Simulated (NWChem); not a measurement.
Program: NWChem. System: C2H2O4, charge 1, spin multiplicity 2, at the geometry of a parent with another charge or spin, in a state set for the comparison that need not be this species' ground state. Its SCF solution wasn't tested for a lower state. Level: UHF/def2-TZVP.

Part of the output:

```
             Northwest Computational Chemistry Package (NWChem) 7.3.0
             --------------------------------------------------------

                                NWChem Input Module
                                -------------------

 Scaling coordinates for geometry "geometry" by  1.889725989
 (inverse scale =  0.529177249)

 Turning off AUTOSYM since
 SYMMETRY directive was detected!

                             Geometry "geometry" -> ""
                             -------------------------

 Output coordinates in angstroms (scale by  1.889725989 to convert to a.u.)

  No.       Tag          Charge          X              Y              Z
 ---- ---------------- ---------- -------------- -------------- --------------
    1 O                    8.0000    -1.41466200    -1.02939800    -0.01110400
    2 C                    6.0000    -0.11625500    -0.75866200     0.00083800
    3 O                    8.0000     0.76152400    -1.57252800     0.01159400
    4 C                    6.0000     0.11625500     0.75866200     0.00083800
    5 O                    8.0000     1.41466200     1.02939800    -0.01110400
    6 O                    8.0000    -0.76152400     1.57252800     0.01159400
    7 H                    1.0000    -1.49966900    -1.99560500    -0.00894700
    8 H                    1.0000     1.49966900     1.99560500    -0.00894700

 Effective nuclear repulsion energy (a.u.)     232.8133718353

            Nuclear Dipole moment (a.u.)
            ----------------------------
        X                 Y               Z
 ---------------- ---------------- ----------------
     0.0000000000     0.0000000000     0.0000037795

      Symmetry information
      --------------------

 Group name             C2
 Group number              4
 Group order               2
 No. of unique centers     4

      Symmetry unique atoms

     1    2    3    7


 Summary of "ao basis" -> "" (spherical)
 ------------------------------------------------------------------------------
       Tag                 Description            Shells   Functions and Types
 ---------------- ------------------------------  ------  ---------------------
 *                         def2-tzvp                  on all atoms

 Summary of "ao basis" -> "ao basis" (spherical)
 ------------------------------------------------------------------------------
       Tag                 Description            Shells   Functions and Types
 ---------------- ------------------------------  ------  ---------------------
 O                         def2-tzvp                11       31   5s3p2d1f
 C                         def2-tzvp                11       31   5s3p2d1f
 H                         def2-tzvp                 4        6   3s1p

                                 NWChem SCF Module
                                 -----------------

  ao basis        = "ao basis"
  functions       =   198
  atoms           =     8
  alpha electrons =    23
  beta  electrons =    22
  charge          =   1.00
  wavefunction    = UHF
  use symmetry    = T
  symmetry adapt  = T

 Summary of "ao basis" -> "ao basis" (spherical)
 ------------------------------------------------------------------------------
       Tag                 Description            Shells   Functions and Types
 ---------------- ------------------------------  ------  ---------------------
 O                         def2-tzvp                11       31   5s3p2d1f
 C                         def2-tzvp                11       31   5s3p2d1f
 H                         def2-tzvp                 4        6   3s1p

      Symmetry analysis of basis
      --------------------------

        a          99
        b          99

 Forming initial guess at       0.1s

   Symmetry analysis of molecular orbitals - initial alpha
   -------------------------------------------------------

  Numbering of irreducible representations:

     1 a           2 b

  Orbital symmetries:

     1 b           2 a           3 b           4 a           5 a
     6 b           7 a           8 b           9 b          10 a
    11 a          12 b          13 a          14 b          15 a
    16 a          17 b          18 b          19 a          20 b
[...]
 Vector   21  Occ=1.000000D+00  E=-7.659902D-01  Symmetry=a
              MO Center= -1.4D-13, -5.1D-13, -1.4D-03, r^2= 3.5D+00
   Bfn.  Coefficient  Atom+Function         Bfn.  Coefficient  Atom+Function
  ----- ------------  ---------------      ----- ------------  ---------------
     8      0.256872  1 O  pz               132      0.256872  5 O  pz
    11      0.236588  1 O  pz               135      0.236588  5 O  pz
    70     -0.211592  3 O  pz               163     -0.211592  6 O  pz
    73     -0.192322  3 O  pz               166     -0.192322  6 O  pz

 Vector   22  Occ=1.000000D+00  E=-6.265488D-01  Symmetry=b
              MO Center= -3.6D-14,  6.3D-14,  7.8D-03, r^2= 3.2D+00
   Bfn.  Coefficient  Atom+Function         Bfn.  Coefficient  Atom+Function
  ----- ------------  ---------------      ----- ------------  ---------------
    36      0.217918  2 C  s                 98     -0.217918  4 C  s
    68      0.204695  3 O  px               161      0.204695  6 O  px
    71      0.187395  3 O  px               164      0.187395  6 O  px
    69      0.174180  3 O  py               162      0.174180  6 O  py
    72      0.160956  3 O  py               165      0.160956  6 O  py

 Vector   23  Occ=0.000000D+00  E=-3.330213D-01  Symmetry=a
              MO Center=  9.8D-15, -6.7D-14,  8.0D-03, r^2= 3.6D+00
   Bfn.  Coefficient  Atom+Function         Bfn.  Coefficient  Atom+Function
  ----- ------------  ---------------      ----- ------------  ---------------
    69      0.228843  3 O  py               162     -0.228843  6 O  py
    72      0.208819  3 O  py               165     -0.208819  6 O  py
    75      0.195555  3 O  py               168     -0.195555  6 O  py
    68      0.161792  3 O  px               161     -0.161792  6 O  px

 Vector   24  Occ=0.000000D+00  E=-1.830185D-01  Symmetry=a
              MO Center=  1.8D-14,  3.7D-15,  1.9D-03, r^2= 2.5D+00
   Bfn.  Coefficient  Atom+Function         Bfn.  Coefficient  Atom+Function
  ----- ------------  ---------------      ----- ------------  ---------------
    42      0.290516  2 C  pz               104      0.290516  4 C  pz
    76     -0.257076  3 O  pz               169     -0.257076  6 O  pz
    45      0.247390  2 C  pz               107      0.247390  4 C  pz
    39      0.228616  2 C  pz               101      0.228616  4 C  pz
    70     -0.199681  3 O  pz               163     -0.199681  6 O  pz

 Vector   25  Occ=0.000000D+00  E=-4.468520D-02  Symmetry=a
              MO Center=  3.2D-16,  1.0D-15, -3.6D-03, r^2= 8.9D+00
   Bfn.  Coefficient  Atom+Function         Bfn.  Coefficient  Atom+Function
  ----- ------------  ---------------      ----- ------------  ---------------
    36      1.001188  2 C  s                 98      1.001188  4 C  s
    67     -0.953279  3 O  s                160     -0.953279  6 O  s
   189      0.857508  7 H  s                195      0.857508  8 H  s
     5     -0.779789  1 O  s                129     -0.779789  5 O  s
    44     -0.338733  2 C  py               106      0.338733  4 C  py

 center of mass
 --------------
 x =   0.00000000 y =   0.00000000 z =   0.00037278

 moments of inertia (a.u.)
 ------------------
         481.570308516779         -58.657916671340           0.000000000000
         -58.657916671340         312.245704477445           0.000000000000
           0.000000000000           0.000000000000         793.755882645860

  Mulliken analysis of the total density
  --------------------------------------

    Atom       Charge   Shell Charges
 -----------   ------   -------------------------------------------------------
    1 O    8     8.33   0.79  1.18  0.57  0.97  0.27  1.84  2.04  0.62  0.00  0.04  0.00
    2 C    6     5.49   0.86  1.12  0.53  0.50  0.01  1.14  0.92  0.10  0.06  0.23  0.03
    3 O    8     8.09   0.79  1.18  0.61  0.97  0.31  1.78  1.85  0.55  0.01  0.04  0.00
    4 C    6     5.49   0.86  1.12  0.53  0.50  0.01  1.14  0.92  0.10  0.06  0.23  0.03
    5 O    8     8.33   0.79  1.18  0.57  0.97  0.27  1.84  2.04  0.62  0.00  0.04  0.00
    6 O    8     8.09   0.79  1.18  0.61  0.97  0.31  1.78  1.85  0.55  0.01  0.04  0.00
    7 H    1     0.58   0.23  0.29  0.01  0.04
    8 H    1     0.58   0.23  0.29  0.01  0.04

  Mulliken analysis of the alpha density
  --------------------------------------

    Atom       Charge   Shell Charges
 -----------   ------   -------------------------------------------------------
    1 O    8     4.19   0.40  0.59  0.28  0.49  0.14  0.93  1.03  0.31  0.00  0.02  0.00
    2 C    6     2.66   0.43  0.56  0.26  0.24  0.01  0.55  0.42  0.03  0.03  0.11  0.01
    3 O    8     4.36   0.40  0.59  0.31  0.50  0.15  1.05  1.06  0.28  0.00  0.02  0.00
    4 C    6     2.66   0.43  0.56  0.26  0.24  0.01  0.55  0.42  0.03  0.03  0.11  0.01
    5 O    8     4.19   0.40  0.59  0.28  0.49  0.14  0.93  1.03  0.31  0.00  0.02  0.00
    6 O    8     4.36   0.40  0.59  0.31  0.50  0.15  1.05  1.06  0.28  0.00  0.02  0.00
    7 H    1     0.29   0.12  0.15  0.01  0.02
    8 H    1     0.29   0.12  0.15  0.01  0.02

   Mulliken analysis of the beta density
   -------------------------------------

    Atom       Charge   Shell Charges
 -----------   ------   -------------------------------------------------------
    1 O    8     4.14   0.40  0.59  0.29  0.49  0.13  0.91  1.01  0.31  0.00  0.02  0.00
    2 C    6     2.83   0.43  0.56  0.27  0.26  0.00  0.59  0.50  0.07  0.03  0.12  0.01
    3 O    8     3.73   0.40  0.59  0.29  0.48  0.16  0.73  0.79  0.27  0.00  0.02  0.00
    4 C    6     2.83   0.43  0.56  0.27  0.26  0.00  0.59  0.50  0.07  0.03  0.12  0.01
    5 O    8     4.14   0.40  0.59  0.29  0.49  0.13  0.91  1.01  0.31  0.00  0.02  0.00
    6 O    8     3.73   0.40  0.59  0.29  0.48  0.16  0.73  0.79  0.27  0.00  0.02  0.00
    7 H    1     0.29   0.12  0.15  0.01  0.02
    8 H    1     0.29   0.12  0.15  0.01  0.02

   Mulliken analysis of the spin density
   -------------------------------------

    Atom       Charge   Shell Charges
 -----------   ------   -------------------------------------------------------
    1 O    8     0.05  -0.00  0.00 -0.00  0.00  0.00  0.02  0.02 -0.00  0.00 -0.00  0.00
    2 C    6    -0.17  -0.00  0.00 -0.01 -0.01  0.00 -0.05 -0.07 -0.04  0.00 -0.00  0.00
    3 O    8     0.63   0.00 -0.00  0.02  0.02 -0.01  0.32  0.27  0.01 -0.00 -0.00 -0.00
    4 C    6    -0.17  -0.00  0.00 -0.01 -0.01  0.00 -0.05 -0.07 -0.04  0.00 -0.00  0.00
    5 O    8     0.05  -0.00  0.00 -0.00  0.00  0.00  0.02  0.02 -0.00  0.00 -0.00  0.00
    6 O    8     0.63   0.00 -0.00  0.02  0.02 -0.01  0.32  0.27  0.01 -0.00 -0.00 -0.00
    7 H    1    -0.00  -0.00 -0.00  0.00 -0.00
    8 H    1    -0.00  -0.00 -0.00  0.00 -0.00

       Multipole analysis of the density wrt the origin
       ------------------------------------------------

     L   x y z        total         alpha         beta         nuclear
     -   - - -        -----         -----         ----         -------
     0   0 0 0      1.000000    -23.000000    -22.000000     46.000000

     1   1 0 0      0.000000     -0.000000      0.000000      0.000000
     1   0 1 0      0.000000      0.000000     -0.000000      0.000000
     1   0 0 1     -0.004474     -0.013912      0.009434      0.000004

     2   2 0 0    -21.011214    -94.050546    -91.083909    164.123241
     2   1 1 0      7.917187    -13.873024    -18.147114     39.937325
     2   1 0 1      0.000000      0.000000     -0.000000     -0.000000
     2   0 2 0    -11.161225   -138.252253   -127.853566    254.944594
     2   0 1 1     -0.000000     -0.000000     -0.000000      0.000000
     2   0 0 2    -21.997708    -10.956806    -11.056229      0.015327

 Task  times  cpu:       59.4s     wall:       59.4s

 Total times  cpu:       59.4s     wall:       59.4s
```

**Question.** Write an NWChem input that would produce this output.

**Answer.** This is not unique; one that fits is 
```
start mol
memory heap 200 mb stack 900 mb global 1100 mb
charge 1
geometry units angstroms nocenter noautoz
  O     -1.414662    -1.029398    -0.011104
  C     -0.116255    -0.758662     0.000838
  O      0.761524    -1.572528     0.011594
  C      0.116255     0.758662     0.000838
  O      1.414662     1.029398    -0.011104
  O     -0.761524     1.572528     0.011594
  H     -1.499669    -1.995605    -0.008947
  H      1.499669     1.995605    -0.008947
  symmetry group C2
end
basis spherical
  * library def2-tzvp
end
scf
  uhf
  nopen 1
  maxiter 100
  thresh 1e-7
  semidirect memsize 60000000 filesize 0
  # guess.movecs holds the orbitals of an unrestricted PBE0 run
  vectors input guess.movecs output mol.movecs
end
task scf energy
```
